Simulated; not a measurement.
Input:

Input:
```yaml
crystal:
  periodic: [false, false, false]
  atoms:
    - {symbol: C, position_ang: [1.56741911, 0.19226190, -0.24238186]}
    - {symbol: C, position_ang: [0.25541148, 0.08046390, 0.08999925]}
    - {symbol: C, position_ang: [-0.91196046, 0.43794183, 0.72246319]}
    - {symbol: C, position_ang: [-0.97167878, -0.65593163, -0.33290280]}
    - {symbol: H, position_ang: [2.04624097, -0.53299267, -0.89217095]}
    - {symbol: H, position_ang: [2.19702805, 0.97552997, 0.17314871]}
    - {symbol: H, position_ang: [-1.42213992, 1.39605464, 0.69285021]}
    - {symbol: H, position_ang: [-1.16542224, -1.69042698, -0.02450359]}
    - {symbol: H, position_ang: [-1.29085491, -0.47658087, -1.37239106]}
basis:
  gaussian:
    orbitals: 6-31G
total_charge: -1
magnetization: {spin_polarized: false}
correlation: {method: ccsd_t, electrons: outside_noble_gas}
```

What final total energy does it print?

-154.55384 Eh (CCSD(T)/6-31G). The basis has 46 functions.
